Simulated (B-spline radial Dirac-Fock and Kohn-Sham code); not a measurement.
ΔSCF core binding energies without Breit or QED terms, calculated with an atomic code on a B-spline grid.

A sound run for atomic einsteinium in the configuration [Rn] 5f11 7s2: The ground state converged in 11 iterations, with total energy -33952.76766 Ha, virial ratio 1.78305 and highest orbital energy -5.48 eV. ΔSCF binding energies: K (1s) 139352.9 eV, L3 (2p3/2) 20461.9 eV, M5 (3d5/2) 4382.7 eV.

A second run, with one unsound setting: The ground state converged in 12 iterations, with total energy -23400.48695 Ha, virial ratio 1.81269 and highest orbital energy -2.70 eV. ΔSCF binding energies: K (1s) 92416.3 eV, L3 (2p3/2) 15903.4 eV, M5 (3d5/2) 6464.3 eV.

```
iter   energy (Ha)        error
   1   -23022.23310681  2.64e+01
   2   -23376.02376392  7.13e+00
   3   -23397.82338196  2.05e+00
   4   -23400.01740233  6.48e-01
   5   -23400.45431648  2.41e-01
   6   -23400.48425832  1.03e-02
   7   -23400.48659675  3.26e-03
   8   -23400.48693800  3.88e-04
   9   -23400.48694962  8.03e-05
  12   -23400.48695027  1.41e-07
```

Problem. Which fault fits the second run best?
A. speed of light below Z
B. mesh too coarse
C. functional not served
D. unbound anion

Solution. B. The input had h = 2.0: h is too large to resolve the orbitals.
